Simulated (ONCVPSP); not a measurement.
How hard is this Ac ONCV potential?

ONCVPSP 4.0.1 input, shortened (lines: element, Z, core and valence counts, functional; n l f; lmax; l rc ep ncon nbas qcut; lloc lpopt rc5 dvloc0; l nproj debl; icmod fcfact rcfact), PBE, scalar-relativistic:

```
  Ac 89.00   13    5        4      upf
    1    0    2.00
    2    0    2.00
    2    1    6.00
    3    0    2.00
    3    1    6.00
    3    2   10.00
    4    0    2.00
    4    1    6.00
    4    2   10.00
    4    3   14.00
    5    0    2.00
    5    1    6.00
    5    2   10.00
    6    0    2.00
    6    1    6.00
    6    2    1.00
    7    0    1.00
    7    1    1.00
    3
    0    2.90    0.00    4    8    3.70
    1    3.85    0.00    4    8    3.10
    2    4.00    0.00    4    8    4.20
    3    4.15    0.03    3    7    2.60
    4    2    1.95    0.00
    0    2    1.00
    1    2    2.70
    2    2    2.70
    3    1    3.60
    1    0.45    0.00
```

In the f channel the program set the typed energies aside and used -0.043 Ha.

For each optimised wave give the share of its norm inside rc, the residual kinetic energy above qcut (Ha) and the cutoffs (Ha) for errors of 10, 1, 0.1 and 0.01 mHa per electron.

```json
{"wave": "6s", "norm inside rc": "0.983", "residual KE": "1.8e-05", "10 mHa": "1.9", "1 mHa": "4.0", "0.1 mHa": "5.8", "0.01 mHa": "9.9"}
{"wave": "7s", "norm inside rc": "0.146", "residual KE": "7.2e-05", "10 mHa": "1.8", "1 mHa": "4.7", "0.1 mHa": "6.9", "0.01 mHa": "21.2"}
{"wave": "6p", "norm inside rc": "0.989", "residual KE": "1.7e-05", "10 mHa": "2.8", "1 mHa": "3.6", "0.1 mHa": "4.3", "0.01 mHa": "6.0"}
{"wave": "7p", "norm inside rc": "0.124", "residual KE": "6.1e-06", "10 mHa": "2.1", "1 mHa": "3.2", "0.1 mHa": "3.9", "0.01 mHa": "4.9"}
{"wave": "6d", "norm inside rc": "0.721", "residual KE": "1.7e-09", "10 mHa": "2.8", "1 mHa": "4.1", "0.1 mHa": "5.1", "0.01 mHa": "6.2"}
{"wave": "d projector 2", "norm inside rc": "0.216", "residual KE": "7.9e-06", "10 mHa": "4.9", "1 mHa": "6.5", "0.1 mHa": "8.0", "0.01 mHa": "9.5"}
{"wave": "f projector 1", "norm inside rc": "0.937", "residual KE": "2.4e-02", "10 mHa": "5.3", "1 mHa": "15.0", "0.1 mHa": "32.1", "0.01 mHa": "74.4"}
```

The occupied waves need 4.7 Ha and 6.9 Ha for 1 and 0.1 mHa. The cutoffs count occupied waves only; projector 1 of the f channel, the hardest unoccupied one, needs 15 Ha at the loose tolerance.

Time and hardware: the ONCVPSP run behind this took 5.2 s (wall time) on one thread (processor not recorded). The command was `oncvpsp.x < Ac.dat > Ac.out`.
